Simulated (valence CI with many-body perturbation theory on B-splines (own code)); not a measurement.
# Which ion has this spectrum?

A relativistic CI+MBPT calculation for an atom or ion with 34 electrons gives these levels (eV):

```
J  Parity       E     g
2    even    0.00  1.34
0    even   10.88      
2     odd  193.36  1.05
1    even  196.52  1.50
0     odd  197.01      
1     odd  197.70  1.11
3     odd  198.29  1.09
2    even  201.86  1.15
4     odd  237.02  1.26
2     odd  241.17  1.24
3     odd  254.19  1.20
1     odd  258.95  1.05
2     odd  329.87  1.48
1     odd  344.97  1.18
```

The energies are calculated, and their last digits are not significant.

Problem. Which is it?
A. Ra54+
B. Fr53+
C. Po50+
D. At51+

Solution. D. At51+, ground level (4s^2 4p1/2^2 4p3/2^2) J=2.

Run time: the calculation behind this took 16 min on one thread of Intel Xeon at 2.3 GHz. The host was shared with other jobs.
